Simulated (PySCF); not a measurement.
# Atomic charges by several schemes

C6H9ClO2Si.
Z-matrix (Å and degrees, GFN2-xTB geometry), rows numbered from 1:
```
O 
C   1  1.1996
O   2  1.3382  1  122.72
C   2  1.5147  1  125.75  3   179.76
C   4  1.5046  2  111.34  1   114.97
C   5  1.3216  4  111.99  2  -129.52
C   6  1.4925  5  112.03  4     0.66
Cl  7  1.7984  6  110.43  5   127.22
C   7  1.5357  6  105.04  5     6.56
Si  9  1.9043  4  113.49  2  -102.25
H   3  0.9704  2  110.47  1    -1.22
H   4  1.0967  2  106.40  1  -126.38
H   5  1.0755  4  121.12  2    51.59
H   6  1.0754  5  126.69  4  -179.56
H   7  1.0934  6  111.72  5  -116.93
H   9  1.0942  4  106.52  2    17.42
H  10  1.4608  9  108.57  4    58.32
H  10  1.4678  9  107.12  4   -60.23
H  10  1.4598  9  109.36  4  -179.65
```

Density: PBE0/pcSseg-1 (PySCF); schemes: Mulliken, IAO, Hirshfeld and ESP-fitted. One conformer (not necessarily the lowest) at the GFN2-xTB geometry, without solvent, vibrations or thermal averaging.

Problem. Atoms with like bonding are taken together and averaged. At which atom do the 4 schemes differ most?

Solution. At C4: from -0.332 (Mulliken) to +0.557 e (ESP-fitted), 0.889 e apart.

Problem. Which atoms carry the highest charge in the Mulliken, IAO, Hirshfeld and ESP-fitted schemes?

Solution. The schemes don't all agree: Mulliken C2 (+0.542); IAO Si10 (+0.595); Hirshfeld Si10 (+0.313); ESP-fitted C2 (+0.560).

Problem. Give the atomic charges in each scheme.

Solution. In e; atoms taken as equivalent share a row and are averaged (×n: the atom named and its like, n in all):

| atom | environment | Mulliken | IAO | Hirshfeld | ESP-fitted |
| --- | --- | --- | --- | --- | --- |
| O1 | acid carbonyl oxygen | -0.392 | -0.453 | -0.253 | -0.532 |
| C2 | carboxylic acid carbon | +0.542 | +0.535 | +0.220 | +0.560 |
| O3 | acid hydroxyl oxygen | -0.368 | -0.483 | -0.168 | -0.657 |
| C4 | sp3 carbon next to a carbonyl | -0.332 | -0.162 | -0.033 | +0.557 |
| C5 | alkene CH carbon | -0.043 | -0.141 | -0.039 | -0.339 |
| C6 | alkene CH carbon | 0.000 | -0.152 | -0.052 | -0.126 |
| C7 | sp3 C–Cl carbon | -0.224 | -0.086 | +0.009 | -0.213 |
| Cl8 | alkyl chlorine | -0.116 | -0.123 | -0.074 | -0.128 |
| C9 | sp3 carbon bound to silicon | -0.383 | -0.391 | -0.120 | -0.334 |
| Si10 | SiH3 silicon | +0.516 | +0.595 | +0.313 | +0.328 |
| H11 | acid proton | +0.246 | +0.376 | +0.191 | +0.474 |
| H12 | methine hydrogen | +0.175 | +0.158 | +0.047 | -0.058 |
| H13 | vinylic hydrogen | +0.108 | +0.166 | +0.055 | +0.170 |
| H14 | vinylic hydrogen | +0.107 | +0.166 | +0.056 | +0.173 |
| H15 | methine hydrogen | +0.177 | +0.155 | +0.042 | +0.201 |
| H16 | methine hydrogen | +0.193 | +0.179 | +0.028 | +0.168 |
| H17/H18/H19 | Si–H hydrogen | -0.069 | -0.113 | -0.074 | -0.082 |

Mean size of the charges over all atoms: ESP-fitted 0.277 e, IAO 0.245 e, Mulliken 0.217 e, Hirshfeld 0.101 e. Each set sums to the total charge, 0, to within 0.001 e. The Hirshfeld scheme weights the molecular density at each point by an atom's share of the summed free-atom densities. The IAO scheme projects the occupied orbitals on a minimal set of polarised atomic orbitals and counts the electrons in each atom's part of it.

Some averages cover members that differ in this geometry: H17/H18/H19, ESP-fitted -0.092 to -0.064 e.

Problem. Sum the charges by element, for elements with more than one atom.

Solution. 
```tsv
element	atoms	Mulliken	IAO	Hirshfeld	ESP-fitted
O	2	-0.760	-0.937	-0.420	-1.188
C	6	-0.440	-0.397	-0.015	+0.105
H	9	+0.799	+0.862	+0.197	+0.883
```

Problem. How many electrons does the Hirshfeld scheme count on Si10?

Solution. Z − q = 14 − (+0.313) = 13.687.

The PBE0/pcSseg-1 NMR shielding run behind this (19 atoms in its input) took 60 s of wall time on one thread of Arm Neoverse V1, with a peak memory of 1 GiB. The host was shared with other jobs.
